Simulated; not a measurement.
An input meant for trans-Mn(OH)2(acac)2 (C10H16MnO6) (charge 0, quartet; scaled by 1.25).

```yaml
crystal:
  periodic: [false, false, false]
  atoms:
    - {symbol: Mn, position_ang: [0.015280, 0.063280, 0.623721]}
    - {symbol: O, position_ang: [-0.061690, 0.238442, 2.901490]}
    - {symbol: H, position_ang: [-0.570120, -0.774808, 3.359904]}
    - {symbol: O, position_ang: [0.124144, -0.107185, -1.673197]}
    - {symbol: H, position_ang: [-0.838179, 0.466314, -2.161231]}
    - {symbol: O, position_ang: [2.420924, -0.029927, 0.642000]}
    - {symbol: C, position_ang: [3.380432, 1.119250, 0.082471]}
    - {symbol: C, position_ang: [5.189219, 0.615813, -0.102380]}
    - {symbol: C, position_ang: [2.867968, 2.761728, -0.314076]}
    - {symbol: C, position_ang: [1.231722, 3.356248, -0.048618]}
    - {symbol: C, position_ang: [0.823046, 5.178900, -0.317378]}
    - {symbol: O, position_ang: [-0.001307, 2.464600, 0.455717]}
    - {symbol: H, position_ang: [6.000583, 1.674214, -0.461667]}
    - {symbol: H, position_ang: [5.638709, 0.064777, 1.086589]}
    - {symbol: H, position_ang: [5.279902, -0.378418, -1.065101]}
    - {symbol: H, position_ang: [3.818501, 3.649965, -0.749014]}
    - {symbol: H, position_ang: [1.912352, 5.906240, -0.755623]}
    - {symbol: H, position_ang: [0.354273, 5.721658, 0.869118]}
    - {symbol: H, position_ang: [-0.207030, 5.287163, -1.238808]}
    - {symbol: O, position_ang: [-2.416079, 0.107121, 0.453143]}
    - {symbol: C, position_ang: [-3.322780, -1.113347, -0.055082]}
    - {symbol: C, position_ang: [-5.130247, -0.675337, -0.376412]}
    - {symbol: C, position_ang: [-2.753779, -2.768064, -0.277198]}
    - {symbol: C, position_ang: [-1.146659, -3.308808, 0.212237]}
    - {symbol: C, position_ang: [-0.668183, -5.126886, 0.072221]}
    - {symbol: O, position_ang: [-0.010798, -2.357710, 0.820889]}
    - {symbol: H, position_ang: [-5.870961, -1.758907, -0.806402]}
    - {symbol: H, position_ang: [-5.690554, -0.166453, 0.785299]}
    - {symbol: H, position_ang: [-5.197674, 0.336381, -1.322117]}
    - {symbol: H, position_ang: [-3.644294, -3.706503, -0.733596]}
    - {symbol: H, position_ang: [-1.746287, -5.943177, -0.213422]}
    - {symbol: H, position_ang: [-0.056668, -5.541204, 1.244478]}
    - {symbol: H, position_ang: [0.276207, -5.255370, -0.937918]}
basis:
  gaussian: {orbitals: STO-3G, final_grid: {core_spheres: 5, valence_spheres: 4, degree: 11}}
total_charge: 3
magnetization: {spin_polarized: true, initial_magnetization: 0}
hamiltonian: {xc: {name: B2GP-PLYP}}
output: {forces: true}
```

```sh
$ dft run in.yaml --threads 8 --pin off --events-out ev --progress --plain --max-ram 19148MiB
```

It prints (some lines left out):

```
Functional definition: B2GP-PLYP
1589 factors; integrals over basis functions are off by at most 4.5e-4 eV
mean field evaluation 1: about -53275.0105 eV, gradient 1.1e2 eV
mean field evaluation 2: about -53275.0287 eV, gradient 1.1e2 eV
mean field evaluation 4: about -53328.3258 eV, gradient 1.0e2 eV
mean field evaluation 8: about -53347.1057 eV, gradient 1.1e2 eV
mean field evaluation 16: about -53460.5103 eV, gradient 4.4e0 eV
mean field evaluation 32: about -53469.7164 eV, gradient 2.3e0 eV
mean field evaluation 64: about -53473.8092 eV, gradient 1.1e-1 eV
mean field evaluation 96: about -53473.8144 eV, gradient 1.9e-1 eV
mean field evaluation 128: about -53346.5104 eV, gradient 7.5e1 eV
mean field evaluation 160: about -53324.6299 eV, gradient 7.8e1 eV
mean field evaluation 192: about -53331.4155 eV, gradient 8.4e1 eV
mean field evaluation 224: about -53337.4022 eV, gradient 7.9e1 eV
mean field evaluation 256: about -53324.9058 eV, gradient 7.7e1 eV
mean field evaluation 288: about -53326.0628 eV, gradient 8.4e1 eV
mean field evaluation 320: about -53328.7364 eV, gradient 7.9e1 eV
mean field evaluation 352: about -53474.5679 eV, gradient 9.1e-2 eV
mean field evaluation 384: about -53472.9477 eV, gradient 5.3e-2 eV
mean field evaluation 416: about -53471.7530 eV, gradient 1.9e0 eV
mean field evaluation 448: about -53473.2545 eV, gradient 2.9e-1 eV
mean field evaluation 480: about -53476.6685 eV, gradient 8.7e-1 eV
mean field evaluation 512: about -53475.3334 eV, gradient 2.2e0 eV
mean field evaluation 544: about -53470.3696 eV, gradient 1.1e1 eV
mean field evaluation 576: about -53476.6217 eV, gradient 3.4e0 eV
mean field evaluation 608: about -53278.1737 eV, gradient 1.0e2 eV
mean field evaluation 640: about -53320.4063 eV, gradient 1.1e2 eV
mean field evaluation 672: about -53473.7729 eV, gradient 2.7e-1 eV
mean field evaluation 704: about -53470.3097 eV, gradient 1.1e1 eV
mean field evaluation 736: about -53473.3222 eV, gradient 7.5e0 eV
mean field -53477.06016340 eV, -1965.2457129517 hartree, gradient 2.7e-7 eV, S^2 6.762343; 21 other end points of the search recorded, 0 dependent functions left out
21 core orbitals not correlated: weight in the atoms' cores, before any rotation towards them, 1.000 or more for the frozen orbitals, at most 0.000 for the correlated occupied ones
reference -53477.06068214 eV, -1965.2457320149 hartree; 52, 52 occupied and 41, 41 virtual orbitals, 1589 factors
second order -34.48367047 eV of doubles, -0.00000000 eV of singles
Total energy: -53489.47480351 eV, -1965.7019425606 hartree
Atom 0 at     0.015280     0.063280     0.623721 Å, force     0.088797     0.043124    -0.234988 eV/Å
Atom 1 at    -0.061690     0.238442     2.901490 Å, force    -2.241486    -4.663598     0.681047 eV/Å
Atom 2 at    -0.570120    -0.774808     3.359904 Å, force     2.281045     4.534448    -1.868870 eV/Å
Atom 3 at     0.124144    -0.107185    -1.673197 Å, force    -4.424350     2.678444    -0.886418 eV/Å
Atom 4 at    -0.838179     0.466314    -2.161231 Å, force     4.303928    -2.539702     2.043475 eV/Å
Atom 5 at     2.420924    -0.029927     0.642000 Å, force     2.581674     6.330432    -3.092616 eV/Å
Atom 6 at     3.380432     1.119250     0.082471 Å, force    -1.827897    -1.965006     1.148302 eV/Å
Atom 7 at     5.189219     0.615813    -0.102380 Å, force     1.898718    -1.323155    -0.046038 eV/Å
Atom 8 at     2.867968     2.761728    -0.314076 Å, force    -0.275492    -0.345998     0.475910 eV/Å
Atom 9 at     1.231722     3.356248    -0.048618 Å, force    -2.626189    -2.150558     1.265736 eV/Å
Atom 10 at     0.823046     5.178900    -0.317378 Å, force    -1.198697     2.075829    -0.024482 eV/Å
Atom 11 at    -0.001307     2.464600     0.455717 Å, force     7.121054     2.224532    -2.788515 eV/Å
Atom 12 at     6.000583     1.674214    -0.461667 Å, force    -3.858975    -4.254530     1.560469 eV/Å
Atom 13 at     5.638709     0.064777     1.086589 Å, force    -2.190856     2.485401    -4.913008 eV/Å
Atom 14 at     5.279902    -0.378418    -1.065101 Å, force    -0.718786     4.297654     4.004452 eV/Å
Atom 15 at     3.818501     3.649965    -0.749014 Å, force    -3.978989    -3.679306     1.854311 eV/Å
Atom 16 at     1.912352     5.906240    -0.755623 Å, force    -4.387025    -3.521303     1.899241 eV/Å
Atom 17 at     0.354273     5.721658     0.869118 Å, force     2.114328    -2.599311    -4.864455 eV/Å
Atom 18 at    -0.207030     5.287163    -1.238808 Å, force     4.403793    -0.842381     3.820847 eV/Å
Atom 19 at    -2.416079     0.107121     0.453143 Å, force    -2.314462    -6.619895    -2.596209 eV/Å
Atom 20 at    -3.322780    -1.113347    -0.055082 Å, force     1.652291     1.990022     1.031502 eV/Å
Atom 21 at    -5.130247    -0.675337    -0.376412 Å, force    -1.980805     1.252852    -0.078879 eV/Å
Atom 22 at    -2.753779    -2.768064    -0.277198 Å, force     0.277143     0.435384     0.539062 eV/Å
Atom 23 at    -1.146659    -3.308808     0.212237 Å, force     2.151529     2.129049     1.336062 eV/Å
Atom 24 at    -0.668183    -5.126886     0.072221 Å, force     1.360486    -1.923237    -0.074124 eV/Å
Atom 25 at    -0.010798    -2.357710     0.820889 Å, force    -6.304371    -2.486995    -3.798555 eV/Å
Atom 26 at    -5.870961    -1.758907    -0.806402 Å, force     3.562020     4.374723     1.880794 eV/Å
Atom 27 at    -5.690554    -0.166453     0.785299 Å, force     2.654195    -2.296926    -4.774467 eV/Å
Atom 28 at    -5.197674     0.336381    -1.322117 Å, force     0.644985    -4.356274     3.940582 eV/Å
Atom 29 at    -3.644294    -3.706503    -0.733596 Å, force     3.721877     3.901523     1.957295 eV/Å
Atom 30 at    -1.746287    -5.943177    -0.213422 Å, force     4.333108     3.886741     1.259095 eV/Å
Atom 31 at    -0.056668    -5.541204     1.244478 Å, force    -2.746388     2.041799    -4.843279 eV/Å
Atom 32 at     0.276207    -5.255370    -0.937918 Å, force    -4.076203     0.886219     4.186722 eV/Å
Dipole moment:    -0.242384    -0.050446    -0.410108 e Å
```

In this input the charge is far from what the species holds (3 typed, 0 meant). The run converged. The result belongs to that input, not to the species as meant.

Correlated methods freeze 21 core orbitals; core or outer-core shells of Mn are correlated, in sets that lack core-valence functions. The unrestricted singlet has broken spin symmetry (⟨S²⟩ up to 6.76).

The calculation behind this (33 atoms in its input) took 2.2 min (wall time) on 8 threads of Intel Xeon 6975P-C. The host was shared, so the time is rough. The program was a development build.
